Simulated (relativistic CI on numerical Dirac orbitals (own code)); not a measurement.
## Line list: Electric-dipole lines, Rg¹⁰¹⁺

Method of calculation: Dirac-Coulomb-Breit CI, orbitals from a KLI potential per configuration, model QED (radiative potential, 1s self-energy scaled to tabulated hydrogen-like ionisation energies up to Z = 110 and extrapolated), unscaled Slater integrals (own radial code, finite nucleus).

Configurations in the expansion (outside the closed core 1s2): 2s2.2p6, 2s2.2p5.3s, 2s2.2p5.3p, 2s2.2p5.3d, 2s.2p6.3s, 2s2.2p5.4s, 2s.2p6.3p, 2s2.2p5.4p, 2s2.2p4.3s2, 2s2.2p5.4d, 2s2.2p5.4f, 2s.2p6.3d, 2s2.2p4.3s.3p, 2s2.2p5.5s, 2s2.2p4.3s.3d, 2s2.2p5.5p, 2s2.2p4.3p2, 2s2.2p5.5d, 2s2.2p5.5f, 2s2.2p5.5g, 2s2.2p4.3p.3d, 2s2.2p4.3d2, 2s.2p5.3s2, 2s.2p6.4s, 2s.2p6.4p, 2s.2p5.3s.3p, 2s.2p6.4d, 2s.2p6.4f, 2s.2p5.3s.3d, 2s.2p5.3p2, 2s.2p5.3p.3d, 2s.2p6.5s, 2s.2p6.5p, 2s.2p6.5d, 2s.2p6.5f, 2s.2p6.5g. Levels of other configurations are missing.

| λ vac (nm) | Lower | Upper | A (s⁻¹) | log gf | S velocity/length |
| --- | --- | --- | --- | --- | --- |
| 0.05551 | 2s2.2p5.3s 3P°_2 [2] | 2s2.2p4.3s.3d 3D_3 [176] | 4.75e+15 | 0.19 | 1.00 |
| 0.05552 | 2s2.2p5.3p 3D_2 [4] | 2s2.2p4.3p.3d 3F°_3 [193] | 4.69e+15 | 0.18 | 1.00 |
| 0.05568 | 2s2.2p5.3s 1P°_1 [3] | 2s2.2p4.3s.3d 1D_2 [175] | 8.42e+15 | 0.29 | 1.00 |
| 0.05569 | 2s2.2p5.3s 1P°_1 [3] | 2s2.2p4.3s.3d 3P_1 [174] | 8.92e+15 | 0.09 | 0.99 |
| 0.05569 | 2s2.2p5.3s 3P°_2 [2] | 2s2.2p4.3s.3d 3P_2 [173] | 9.25e+15 | 0.33 | 0.99 |
| 0.05570 | 2s2.2p5.3s 3P°_2 [2] | 2s2.2p4.3s.3d 3D_3 [172] | 9.88e+15 | 0.51 | 1.00 |
| 0.05572 | 2s2.2p5.3p 3P_1 [5] | 2s2.2p4.3p.3d 3D°_2 [191] | 5.84e+15 | 0.13 | 0.99 |
| 0.05572 | 2s2.2p5.3p 3D_2 [4] | 2s2.2p4.3p.3d 3F°_3 [190] | 9.82e+15 | 0.51 | 1.00 |
| 0.05573 | 2s2.2p5.3p 3P_1 [5] | 2s2.2p4.3p.3d 3P°_1 [189] | 9.42e+15 | 0.12 | 0.99 |
| 0.05574 | 2s2.2p5.3p 3D_2 [4] | 2s2.2p4.3p.3d 3P°_2 [188] | 6.02e+15 | 0.15 | 0.99 |
| 0.05607 | 2s2.2p6 1S_0 [1] | 2s2.2p5.3d 1P°_1 [17] | 1.51e+16 | 0.33 | 1.00 |
| 0.15803 | 2s2.2p5.3p 3D_3 [6] | 2s2.2p5.4d 3F°_4 [34] | 7.40e+14 | 0.40 | 1.00 |
| 0.16271 | 2s2.2p5.3d 3F°_3 [11] | 2s2.2p5.4f 3G_4 [38] | 1.51e+15 | 0.73 | 1.00 |
| 0.16302 | 2s2.2p5.3d 3D°_2 [13] | 2s2.2p5.4f 3F_3 [41] | 1.21e+15 | 0.53 | 0.99 |
| 0.17273 | 2s2.2p5.3d 3F°_4 [14] | 2s2.2p5.4f 3G_5 [42] | 1.51e+15 | 0.87 | 1.00 |
| 0.17299 | 2s2.2p5.3d 1D°_2 [15] | 2s2.2p5.4f 1F_3 [44] | 1.23e+15 | 0.59 | 0.99 |
| 0.17333 | 2s2.2p5.3d 3D°_3 [16] | 2s2.2p5.4f 3F_4 [45] | 1.34e+15 | 0.73 | 0.99 |
| 0.17441 | 2s2.2p5.3d 1P°_1 [17] | 2s2.2p5.4f 1D_2 [43] | 1.19e+15 | 0.43 | 0.99 |
| 0.35020 | 2s2.2p5.4d 3F°_3 [30] | 2s2.2p5.5f 3G_4 [71] | 2.65e+14 | 0.64 | 1.00 |
| 0.36921 | 2s2.2p5.4d 3F°_4 [34] | 2s2.2p5.5f 3G_5 [74] | 2.79e+14 | 0.80 | 1.00 |
| 0.37431 | 2s2.2p5.4f 3G_4 [38] | 2s2.2p5.5g 3H°_5 [78] | 4.58e+14 | 1.03 | 1.00 |
| 0.37469 | 2s2.2p5.4f 3F_2 [40] | 2s2.2p5.5g 3G°_3 [80] | 3.73e+14 | 0.74 | 1.00 |
| 0.37486 | 2s2.2p5.4f 3F_3 [41] | 2s2.2p5.5g 3G°_4 [81] | 4.08e+14 | 0.89 | 1.00 |
| 0.38235 | 2s2.2p5.3s 3P°_2 [2] | 2s2.2p5.3p 3D_3 [6] | 1.30e+14 | 0.30 | 1.01 |
| 0.38292 | 2s2.2p5.4f 3G_5 [42] | 2s2.2p5.5g 3H°_6 [82] | 4.60e+14 | 1.12 | 1.00 |
| 0.38298 | 2s2.2p5.3p 3D_2 [4] | 2s2.2p5.3d 3F°_3 [11] | 9.62e+13 | 0.17 | 1.01 |
| 0.38331 | 2s2.2p5.4f 1D_2 [43] | 2s2.2p5.5g 1F°_3 [83] | 4.11e+14 | 0.80 | 1.00 |
| 0.38333 | 2s2.2p5.4f 1F_3 [44] | 2s2.2p5.5g 1G°_4 [84] | 4.10e+14 | 0.91 | 1.00 |
| 0.38349 | 2s2.2p5.4f 3F_4 [45] | 2s2.2p5.5g 3G°_5 [85] | 4.29e+14 | 1.02 | 1.00 |
| 0.93914 | 2s2.2p5.4s 3P°_2 [18] | 2s2.2p5.4p 3D_3 [25] | 3.08e+13 | 0.45 | 1.02 |

Terms are leading LS components. Brackets give the number of a level in order of energy, since labels repeat. The list gives strong lines, with weight on those to low levels, among the lowest 195 of 838 levels, so that lines to higher ones, which can be the strongest, are missing. Levels whose partners in the same complex of configurations lie outside the list can be far off, and so can their lines. Rates are taken at the computed energies, electric ones in the length gauge. A velocity-to-length ratio far from 1 marks an uncertain rate.

At this charge energies of transitions that change n are usually good to better than 1 %, and those within a shell (Δn = 0) to a few per cent.

LS names give the leading component of a level, which can be under half, so a name can repeat, a term be missing and a line seem to break the LS rules.

Time and hardware: the calculation behind this needed 3.1 s on one thread (processor not recorded).
